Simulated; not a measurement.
The neptunium ion Np16+, 77 electrons, occupied as [Xe] 4f14 5d9. Calculated with a radial shooting solver on a logarithmic mesh with Libxc functionals: Dirac Kohn-Sham, BLYP, spin-unpolarised, spherical densities, finite nucleus; open shells fill j = l - 1/2 first; Fermi nuclear charge, rms radius 5.7436 fm.

Spin-orbit splittings of the eigenvalues, e(l+1/2) - e(l-1/2), with zeta = 2 splitting/(2l+1) and mean radii in bohr:

shell  occ.  splitting (eV)  zeta (eV)  <r> j=l-1/2  <r> j=l+1/2
2p        6            4040       2693      0.04494      0.05530
3p        6           933.7      622.5       0.1359       0.1545
3d       10           188.4      75.36       0.1331       0.1386
4p        6           245.5      163.7       0.3122       0.3487
4d       10           45.12      18.05       0.3448       0.3556
4f       14           11.93      3.409       0.3429       0.3482
5p        6           62.15      41.44       0.6658       0.7358
5d        9           10.09      4.035       0.7975       0.8183

Time and hardware: the calculation behind this took 0.18 s on one thread (processor not recorded).
